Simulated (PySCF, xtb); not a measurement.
Si(F)(Me)2(NH2) (C2H8FNSi), SMILES C[Si](C)(N)F.

GFN2-xTB in xtb 6.7.1 at its own geometry gives an orbital gap of 6.70 eV and a dipole moment of 2.76 D.

Geometry optimised at ωB97X-D3(BJ)/def2-SVP. The structure was generated by enumeration, and PubChem lists no compound with its InChIKey, so it may never have been made. One conformer was computed; it need not be the lowest.

Task: What does ωB97X/def2-TZVP run with PySCF give? (The exact figures need the calculation; the answer reports its results.)

Result: gap 13.01 eV (levels -10.25 and 2.75 eV), dipole 1.64 D.
